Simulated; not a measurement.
Results of a calculation; reference values are marked as such.
The mean radii <r> (bohr) of the occupied orbitals of an atom or ion are listed with their occupations. Level of theory: scalar-relativistic Kohn-Sham, BLYP, spin-polarised, spherical densities, finite nucleus; Fermi nuclear charge, rms radius of each element as measured or else 0.836 A^(1/3) + 0.57 fm (a radial shooting solver on a logarithmic mesh with Libxc functionals).

| orbital | occ. | <r> |
|---|---|---|
| 1s up | 1 | 0.01260 |
| 1s down | 1 | 0.01260 |
| 2s up | 1 | 0.05284 |
| 2s down | 1 | 0.05284 |
| 2p up | 3 | 0.04999 |
| 2p down | 3 | 0.04999 |
| 3s up | 1 | 0.1364 |
| 3s down | 1 | 0.1364 |
| 3p up | 3 | 0.1419 |
| 3p down | 3 | 0.1419 |
| 3d up | 5 | 0.1294 |
| 3d down | 5 | 0.1294 |
| 4s up | 1 | 0.2932 |
| 4s down | 1 | 0.2932 |
| 4p up | 3 | 0.3177 |
| 4p down | 3 | 0.3176 |
| 4d up | 5 | 0.3279 |
| 4d down | 5 | 0.3278 |
| 4f up | 7 | 0.3179 |
| 4f down | 7 | 0.3177 |
| 5s up | 1 | 0.5851 |
| 5s down | 1 | 0.5842 |
| 5p up | 3 | 0.6477 |
| 5p down | 3 | 0.6471 |
| 5d up | 5 | 0.7141 |
| 5d down | 2 | 0.7143 |

Name the element and its charge. Open shells, if any, are filled with parallel spins first.

Answer. Z = 97, berkelium, charge +22: Bk22+ in [Xe] 4f14 5d7. The 1s radius gives Z: for a bare nucleus <r> = (2 gamma + 1)/(2Z) with gamma = sqrt(1 - (Z/c)^2), 0.01244 bohr for Z = 97, and screening makes it slightly larger (0.01260 here). The occupations add up to 75, and the charge is Z minus that.

The run behind this took 0.29 s of wall time on one thread (processor not recorded).
